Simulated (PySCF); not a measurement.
**³³S shieldings along a series**

GIAO PBE0/pcSseg-1 on GFN2-xTB geometries (PySCF 2.14.0 with density-fitted response routines, gas phase, non-relativistic):

```csv
SMILES,HOMO–LUMO gap (eV),σ(S) (ppm)
CC(=S)C1=C[SiH2]C=CCO1,3.60,-553.7
CC(=S)C1=C[Si@H](O)C=CC1,3.58,-605.8
CC(=S)C1=C[Si@H](Cl)C=CC1,3.61,-607.5
CC(=S)CC1=C[SiH2]C=CC1,4.20,-487.2
CC(=S)C1=C[SiH2]CC=CC1,3.66,-546.7
CC(=S)C1=C[SiH2]C=CC1,3.68,-567.7
CC(=S)[C@@H]1CC=C[SiH2]C1,4.32,-470.2
CC(=S)C1=C[SiH2]OC=CC1,3.53,-631.0
CC(=S)C1=C[SiH2]C=CC1=O,3.48,-586.6
CC(=S)C1=C[SiH2]C=C[SiH2]1,3.72,-560.2
```

Question: Fit σ(S) as a line in the HOMO–LUMO gap. How well does it hold?

Answer: σ = -1171.2 + 163.1 x, with x in eV; correlation +0.91, rms deviation 20.6 ppm, largest 35.4 ppm at `CC(=S)C1=C[SiH2]OC=CC1`. A larger gap weakens the paramagnetic term, which raises σ.

Question: A further member, `CC(=S)C1=C[SiH2]C=CCC1`, has x = 3.55. What does the line predict, and what does the calculation give?

Answer: The line gives -592.2 ppm; the calculation -542.0 ppm, a difference of 50.2 ppm, outside the usual scatter of the fit.

Run times: 11 timed runs behind this (PBE0/pcSseg-1 NMR shielding; inputs of 18 to 22 atoms) took 51 to 86 s of wall time each (median 70 s), on one thread of Arm Neoverse V1 or Arm Neoverse V2. The hosts were shared, so the times are rough.
